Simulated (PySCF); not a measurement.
Calculation: TPSSh-D3(BJ)/def2-TZVP // B3LYP-D3(BJ)/def2-SVP (PySCF). All species are isolated molecules in the gas phase. One relaxed conformer stands for a flexible species; it need not be the lowest. Excitations are Tamm–Dancoff values on a coarser integration grid. The basis has no diffuse functions, so Rydberg states are missing or too high.

Reference species (SMILES): `Oc1ccncc1` (H–O–C–C torsion 0°) (neutral, multiplicity 1).

The S1 excitation (TDA) is 4.95 eV. The HOMO is -6.58 eV, the S1 oscillator strength is 0.000 and the LUMO is -0.93 eV.

Changed species: `O=c1cc[nH]cc1`.

**Question.** What does the change do to the S1 excitation (TDA), HOMO, S1 oscillator strength and LUMO?

**Answer.** the S1 excitation (TDA) falls by 0.91 eV, to 4.04 eV; the HOMO rises by 0.92 eV, to -5.66 eV; the S1 oscillator strength hardly moves; the LUMO is nearly the same.
